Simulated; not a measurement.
Consider the formal exchange of groups at the Si–N bond: `N[SiH](F)F` + `BOC` → `BOC[SiH](F)F` + NH₃.

Computed with an electronic-structure code on PBE0-D4/def2-TZVP structures; ΔE is electronic, products minus reactants. CCSD(T)/CBS adds triple-zeta CCSD(T) − MP2 to the extrapolated MP2 energy (def2 sets, frozen cores). This one scheme is used for every species. DFT in def2-TZVPP. B3LYP here is the variant with VWN-RPA as its local correlation; programs differ in this. One conformer a species, not always the lowest.

```
             level  ΔE (kJ/mol)  difference from CCSD(T)/CBS
            PBE-D4         80.5                         -8.9
         r2SCAN-D4         89.6                          0.2
           PBE0-D4         85.9                         -3.5
          B3LYP-D4         88.1                         -1.3
           ωB97X-V         88.8                         -0.6
           ωB97M-V         89.2                         -0.2
            B2PLYP         93.0                          3.6
               PBE         83.3                         -6.1
            r2SCAN         90.6                          1.2
              PBE0         88.6                         -0.8
             B3LYP         92.5                          3.1
     HF/def2-TZVPP        104.2                         14.8
    MP2/def2-TZVPP         92.2                          2.8
SCS-MP2/def2-TZVPP         93.0                          3.6
   CCSD/def2-TZVPP         91.3                          1.9
CCSD(T)/def2-TZVPP         89.2                         -0.2
     HF/def2-QZVPP        104.8                         15.4
    MP2/def2-QZVPP         92.5                          3.1
SCS-MP2/def2-QZVPP         93.4                          4.0
      HF/CBS(def2)        104.9                         15.5
     MP2/CBS(def2)         92.4                          3.0
    CCSD/CBS(def2)         91.6                          2.2
       CCSD(T)/CBS         89.4                            0
```

Largest T1 diagnostic among the species: 0.014.

The D4 term adds −4.4 kJ/mol with B3LYP and −2.7 kJ/mol with PBE0; it sums over pairs of atoms, weighted by their polarisabilities, and B3LYP, whose exchange is more repulsive, gets the larger term. From PBE to PBE0 (25 % exact exchange), in def2-TZVPP and without D4, ΔE moves by +5.3 kJ/mol. In def2-TZVPP, CCSD(T) changes the Hartree–Fock value by −15.1 kJ/mol (the triples alone add −2.2 kJ/mol) and MP2 changes it by −12.1 kJ/mol.

CCSD(T)/CBS has its own doubt, a few kJ/mol and more with outer-core shells, so smaller differences from it don't rank the levels.

Wall times of runs on species here (4 to 11 atoms): PBE-D4/def2-TZVPP single point (4 runs), 0.9 to 2.4 s each on 2 to 4 threads; r2SCAN-D4/def2-TZVPP single point (4 runs), 1.4 to 4.1 s each on 2 to 4 threads; B97M-V/def2-TZVPP single point (3 runs), 1.2 to 6.5 s each on 2 to 4 threads; CCSD(T)/def2-TZVPP single point (4 runs), 1.6 s to 2.3 min each on 2 to 4 threads, plus one NVIDIA H100 GPU for one of the runs; MP2/def2-QZVPP single point (2 runs), 5 to 20 s each on 4 threads; PBE0-D4/def2-TZVP vibrational analysis (3 runs), 7.5 to 71 s each on 2 to 4 threads. They ran on various AMD EPYC, Arm Neoverse and Intel Xeon processors. The hosts and some GPUs were shared, so the times are rough. The program was a development build.
